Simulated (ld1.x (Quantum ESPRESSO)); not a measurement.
## LDA (PZ) RRKJ dataset for francium (Fr), scalar-relativistic all-electron reference.

ld1.x (Quantum ESPRESSO) 7.5 was run on this input:

```
&input
   title='Fr', zed=87., rel=1, dft='PZ', iswitch=3,
   config='[Rn] 5f-2 6d0 7s1 7p0',
   nld=4, rlderiv=4.55, eminld=-2.0, emaxld=5.0, deld=0.02
 /
 &inputp
   pseudotype=2, tm=.false., lloc=0,
   nlcc=.false.,
   file_pseudopw='Fr.UPF', file_wfcaegen='ae.wfc', file_wfcncgen='nc.wfc', file_beta='beta', file_chi='chi'
 /
4
7P  2  1   0.00   0.00  3.60  3.60  0.0
6D  3  2   0.00   0.00  4.20  4.20  0.0
5F  4  3  -2.00   0.20  4.20  4.20  0.0
7S  1  0   1.00   0.00  3.50  3.50  0.0
 &test
   configts(1)='6d0 7s1 7p0'
 /
```

Command:

```bash
ld1.x < Fr.in > Fr.out
```

Resulting log (shortened: banner, matrices, multipoles, cross overlaps and the repeated all-electron block are left out):

```
[... start of the log left out ...]
     s(1S/1S) =  1.000000  <r> =   0.0148  <r2> =    0.0003  r(max) =   0.0090
     s(2S/2S) =  1.000000  <r> =   0.0622  <r2> =    0.0046  r(max) =   0.0528
     s(2P/2P) =  1.000000  <r> =   0.0572  <r2> =    0.0040  r(max) =   0.0443
     s(3S/3S) =  1.000000  <r> =   0.1605  <r2> =    0.0295  r(max) =   0.1491
     s(3P/3P) =  1.000000  <r> =   0.1636  <r2> =    0.0311  r(max) =   0.1491
     s(4S/4S) =  1.000000  <r> =   0.3503  <r2> =    0.1384  r(max) =   0.3317
     s(4P/4P) =  1.000000  <r> =   0.3754  <r2> =    0.1600  r(max) =   0.3531
     s(3D/3D) =  1.000000  <r> =   0.1484  <r2> =    0.0258  r(max) =   0.1220
     s(5S/5S) =  1.000000  <r> =   0.7491  <r2> =    0.6276  r(max) =   0.7023
     s(5P/5P) =  1.000000  <r> =   0.8473  <r2> =    0.8070  r(max) =   0.7859
     s(4D/4D) =  1.000000  <r> =   0.3916  <r2> =    0.1766  r(max) =   0.3576
     s(6S/6S) =  1.000000  <r> =   1.7578  <r2> =    3.4669  r(max) =   1.5826
     s(5D/5D) =  1.000000  <r> =   1.0347  <r2> =    1.2230  r(max) =   0.9131
     s(4F/4F) =  1.000000  <r> =   0.3972  <r2> =    0.1864  r(max) =   0.3156
     s(6P/6P) =  1.000000  <r> =   2.2604  <r2> =    5.8109  r(max) =   1.9330
     s(6D/6D) =  1.000000  <r> =   6.5690  <r2> =   54.6863  r(max) =   4.3562
     s(7S/7S) =  1.000000  <r> =   5.3821  <r2> =   32.9705  r(max) =   4.5226
     s(7P/7P) =  1.000000  <r> =   8.1932  <r2> =   76.8715  r(max) =   6.8318

     ------------------------ End of All-electron run ------------------------

     --------------------- Generating NC pseudopotential ---------------------

      Generating local pot.: lloc=0, matching radius rcloc =   3.5000
     Message from routine compute phi:
     negative determinant

      ld=   1.103648 f2ae  0.060519 faenor  0.030411
           1        1288        1287   100.39293952668382

 %%%%%%%%%%%%%%%%%%%%%%%%%%%%%%%%%%%%%%%%%%%%%%%%%%%%%%%%%%%%%%%%%%%%%%%%%%%%%%
     Error in routine compute_chi (1):
     n is too large
 %%%%%%%%%%%%%%%%%%%%%%%%%%%%%%%%%%%%%%%%%%%%%%%%%%%%%%%%%%%%%%%%%%%%%%%%%%%%%%

     stopping ...
```

The run stopped because the Bessel-function wave could not be built (negative determinant in compute_phi), and the routine for χ then failed on it.

The run took about 0.85 s on one core of a shared server CPU.
